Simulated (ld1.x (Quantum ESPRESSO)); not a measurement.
# Debugging a pseudopotential input (astatine, ld1.x (Quantum ESPRESSO) 7.5)

Command:

```bash
ld1.x < At.in > At.out
```

Input:

```
&input
   title='At', zed=85., rel=0, dft='PBE', iswitch=3, beta=0.002,
   config='[Xe] 4f14 5d10 6s2 6p5 6d-2',
   nld=3, rlderiv=2.60, eminld=-3.0, emaxld=5.0, deld=0.02
 /
 &inputp
   pseudotype=2, tm=.true., lloc=0,
   nlcc=.true., new_core_ps=.true., rcore=1.45,
   file_pseudopw='At.UPF', file_wfcaegen='ae.wfc', file_wfcncgen='nc.wfc', file_beta='beta', file_chi='chi'
 /
3
6P  2  1   5.00   0.00  2.25  2.25  0.0
6D  3  2  -2.00   0.05  2.40  2.40  0.0
6S  1  0   2.00   0.00  1.50  1.50  0.0
 &test
   configts(1)='6s2 6p5'
 /
```

This is an input that runs to its end, with one change: mixing beta=0.002.

Question: How does the run end?

Answer: The program runs through. The occupied levels of the test differ from the all-electron ones by at most 0.00000 Ry (unchanged input: 0.00000 Ry). Messages: warning: convergence not achieved.

```
     dft =PBE   lsd =0 sic =0 latt =0  beta=0.00 tr2=1.0E-14
     mesh =1285 r(mesh) = 100.21809 xmin = -7.00 dx = 0.01250

     n l     nl             e AE (Ry)        e PS (Ry)    De AE-PS (Ry)
     1 0     6S   1( 2.00)       -1.10181       -1.10181       -0.00000
     2 1     6P   1( 5.00)       -0.49803       -0.49803        0.00000

     eps = 8.4E-15  iter = 66

     Etot =  -42542.096320 Ry,  -21271.048160 Ha, -578814.707341 eV
     Etotps =   -74.169402 Ry,     -37.084701 Ha,   -1009.126118 eV

     Ekin =       5.914161 Ry,       2.957081 Ha,      80.466266 eV
     Encl =     -39.075132 Ry,     -19.537566 Ha,    -531.644249 eV
     Ehrt =      17.304611 Ry,       8.652305 Ha,     235.441222 eV
     Ecxc =     -58.380809 Ry,     -29.190404 Ha,    -794.311367 eV
     (Ecc =     -53.077308 Ry,     -26.538654 Ha,    -722.153568 eV)
     Epseu=       0.067766 Ry,       0.033883 Ha,       0.922009 eV

     ---------------------- End of pseudopotential test ----------------------
```

Timing: of two timed runs behind this, the shorter took 1.2 s of wall time and the longer 1.9 s, on one thread (processor not recorded).
